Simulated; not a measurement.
C2H6BN can be A, `CN1BC1`, or B, `C=NBC`.

Program: an electronic-structure code. Geometries: PBE0-D4/def2-TZVP. ΔE: electronic, gas phase. CBS: MP2 limit from def2 TZ/QZ plus the TZ coupled-cluster correction, frozen cores. DFT in def2-TZVPP. Each species was taken in one conformer, which may not be the lowest.

**Question.** Which is lower in electronic energy at CCSD(T)/CBS, and by how much? (Best estimate.)

**Answer.** The calculation gave: B, by 108.7 kJ/mol.

**Question.** Give E(B) − E(A) in kJ/mol with MP2/def2-TZVPP, LDA (SPW92), B2PLYP, PBE-D4, PBE0-D4, CCSD/def2-TZVPP, ωB97M-V. (An estimate is asked.)

**Answer.** The calculation gave: MP2/def2-TZVPP -101.2, LDA (SPW92) -93.2, B2PLYP -115.6, PBE-D4 -108.5, PBE0-D4 -100.5, CCSD/def2-TZVPP -111.1, ωB97M-V -105.5. None reverses the order clearly.

**Question.** Does the order hold for the free energy at 298.15 K (harmonic terms from PBE0-D4)? (Estimate.)

**Answer.** The program gave: Yes: G(B) − G(A) = -117.3 kJ/mol, for one conformer each.

Largest T1 diagnostic: 0.014.

From r2SCAN to r2SCAN0 (25 % exact exchange), in def2-TZVPP and without D4, E(B) − E(A) moves by +8.5 kJ/mol. In def2-TZVPP, CCSD(T) changes the Hartree–Fock value by +11.1 kJ/mol (the triples alone add −0.6 kJ/mol) and MP2 changes it by +21.7 kJ/mol.

Wall times of runs on species here (10 atoms): PBE0-D4/def2-TZVPP single point (2 runs), 1.4 to 2.2 s each; PBE0-D4/def2-TZVP vibrational analysis (2 runs), 61 s to 1.7 min each. They ran on 2 threads of Arm Neoverse V2 or Intel Xeon 6975P-C. The hosts were shared with other jobs. The program was a development build.
